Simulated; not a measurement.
# A rate constant, worked out

An elementary step of CH5NOSi, closed shell (CH₅NOSi ([NH][C]([OH])[SiH3]) → CH₅NOSi ([NH2][C]([O])[SiH3]); H–O broken or loosened, H–N formed or tightened). The start structure is the reactant molecule, and the electronic barrier above it is 1.480 eV by CCSD(T) at an estimated basis limit (MP2 extrapolated from triple and quadruple zeta, plus CCSD(T) − MP2 in triple zeta). Basis: def2-TZVPP and def2-QZVPP; cores frozen in the correlated methods. Extrapolation: Hartree–Fock as exp(−7.88 √X), correlation as X^−2.97. Harmonic wavenumbers at PBE0-D4/def2-TZVP, in cm⁻¹:

Start: 91, 233, 368, 429, 605, 645, 695, 720, 867, 911, 936, 940, 1092, 1232, 1390, 1704, 2237, 2249, 2251, 3547, 3726.

Saddle: 1911i, 79, 213, 358, 473, 488, 642, 691, 896, 935, 940, 953, 1137, 1143, 1481, 1557, 2110, 2243, 2259, 2265, 3606.

Task: Work out the transition-state-theory rate constant at 300 K from these numbers alone (harmonic vibrations; rotation, path degeneracy and anharmonicity left out), and the Wigner tunnelling factor. Use 1 cm⁻¹ = 1.2398 × 10⁻⁴ eV and k_B = 8.617 × 10⁻⁵ eV/K.

Result: Zero-point energies, half the sums: start 26868/2 cm⁻¹ = 1.6656 eV; saddle, real modes only, 24469/2 cm⁻¹ = 1.5169 eV.
Barrier with zero-point energy: 1.480 + 1.5169 − 1.6656 = 1.3313 eV.
k_BT = 0.02585 eV, so the barrier is 51.50 k_BT.
Vibrational partition functions from the zero-point level, ln q = −Σ ln(1 − exp(−hν/k_BT)): start 1.992, saddle 2.149.
k = (k_BT/h) exp(ln q‡ − ln q) exp(−E0/k_BT), with log₁₀(k_BT/h in s⁻¹) = 12.80: log₁₀ k = 12.80 + (0.157 − 51.50)/2.3026 = -9.50, so k ≈ 3 × 10^(-10) s⁻¹.
Wigner factor: 1 + (hν‡/k_BT)²/24 = 1 + (9.17)²/24 = 4.50, too large for this simple formula to be trusted. A change of 1 kcal/mol (0.043 eV) in the barrier would change k by a factor of 5.4 at this temperature.

The T1 diagnostic stays at or below 0.020.

Labels in which every atom is bracketed show which atoms are joined, not bond orders.

For scale, one of the runs: CCSD(T)/def2-TZVPP, 205 basis functions, launched by `dft run in.yaml --threads 4 --pin off --events-out ev --progress --plain --max-ram 9574MiB`. Hardware: 4 CPU threads of an Intel Xeon Platinum 8175M, shared host. Wall time 29 s; peak host memory 2.7 GiB.
